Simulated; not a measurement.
Calculated with an electronic-structure code (gas phase, PBE0-D4/def2-TZVP geometries, no zero-point term in ΔE). CBS: MP2 limit from def2 TZ/QZ plus the TZ coupled-cluster correction, frozen cores. Functionals use def2-TZVPP. B3LYP here is the variant with VWN-RPA as its local correlation; programs differ in this. HSE06 is defined as in plane-wave codes. For Ga, Ti outer-core shells are correlated without core-valence functions, which leaves a few kJ/mol of doubt a bond. Scalar relativity is left out up to krypton. One conformer a species, not always the lowest.

Consider the redistribution: `C#[C][Ti]([F])([F])[F]` + `FC(F)(F)C[O][GaH2]` → `FC(F)(F)C[O][Ti]([F])([F])[F]` + `C#[C][GaH2]`.

| level | ΔE (kJ/mol) | difference from CCSD(T)/CBS |
| --- | --- | --- |
| LDA (SPW92) | -78.9 | -1.8 |
| PBE-D4 | -74.3 | 2.8 |
| BLYP-D4 | -71.9 | 5.2 |
| r2SCAN-D4 | -75.7 | 1.4 |
| B97M-V | -72.3 | 4.8 |
| PBE0-D4 | -78.3 | -1.2 |
| B3LYP-D4 | -75.9 | 1.2 |
| r2SCANh-D4 | -76.9 | 0.2 |
| r2SCAN0-D4 | -78.5 | -1.4 |
| HSE06-D4 | -78.0 | -0.9 |
| BHLYP-D4 | -79.2 | -2.1 |
| CAM-B3LYP-D4 | -80.4 | -3.3 |
| B2PLYP | -77.3 | -0.2 |
| PBE-QIDH | -80.4 | -3.3 |
| PBE | -74.3 | 2.8 |
| revPBE | -73.8 | 3.3 |
| r2SCAN | -75.4 | 1.7 |
| PBE0 | -78.1 | -1.0 |
| B3LYP | -76.2 | 0.9 |
| r2SCANh | -76.6 | 0.5 |
| r2SCAN0 | -78.2 | -1.1 |
| HSE06 | -77.8 | -0.7 |
| BHLYP | -79.4 | -2.3 |
| CAM-B3LYP | -80.2 | -3.1 |
| LC-ωPBE | -84.2 | -7.1 |
| RPA@PBE/def2-TZVPP | -71.3 | 5.8 |
| HF/def2-SVP | -89.6 | -12.5 |
| MP2/def2-SVP | -87.1 | -10.0 |
| CCSD/def2-SVP | -81.9 | -4.8 |
| CCSD(T)/def2-SVP | -81.0 | -3.9 |
| HF/def2-TZVPP | -82.3 | -5.2 |
| MP2/def2-TZVPP | -78.7 | -1.6 |
| SCS-MP2/def2-TZVPP | -76.3 | 0.8 |
| CCSD/def2-TZVPP | -77.8 | -0.7 |
| HF/def2-QZVPP | -82.3 | -5.2 |
| MP2/def2-QZVPP | -78.8 | -1.7 |
| SCS-MP2/def2-QZVPP | -76.7 | 0.4 |
| HF/CBS(def2) | -82.3 | -5.2 |
| MP2/CBS(def2) | -79.0 | -1.9 |
| CCSD/CBS(def2) | -78.1 | -1.0 |
| CCSD(T)/CBS | -77.1 | 0 |

Largest T1 diagnostic among the species: 0.023, so the coupled-cluster value is less sure than usual.

Leaving LDA and LC-ωPBE aside and taking each functional with its dispersion term where it has one, the values spread over 8.5 kJ/mol, from PBE-QIDH to BLYP-D4. LDA lies −4.7 kJ/mol from PBE without D4. From PBE to PBE0 (25 % exact exchange), in def2-TZVPP and without D4, ΔE moves by −3.9 kJ/mol. In def2-TZVPP, CCSD(T) changes the Hartree–Fock value by +5.5 kJ/mol (the triples alone add +1.0 kJ/mol) and MP2 changes it by +3.6 kJ/mol.

CCSD(T)/CBS has its own doubt, a few kJ/mol and more with outer-core shells, so smaller differences from it don't rank the levels.

Wall-clock times of runs on species here (6 to 12 atoms): BLYP-D4/def2-TZVPP single point (4 runs), 0.75 to 10 s each on 4 threads, plus one NVIDIA H100 GPU for one of the runs; CAM-B3LYP-D4/def2-TZVPP single point (4 runs), 1 to 6.5 s each on 4 threads, plus one NVIDIA H100 GPU for one of the runs; B97M-V/def2-TZVPP single point (4 runs), 2.5 to 14 s each on 4 threads, plus one NVIDIA H100 GPU for one of the runs; PBE0-D4/def2-TZVP vibrational analysis (4 runs), 25 s to 4.6 min each on 4 threads, plus one NVIDIA H100 GPU for one of the runs. They ran on AMD EPYC 7R13 or Arm Neoverse V2. The hosts and some GPUs were shared, so the times are rough. The program was a development build.
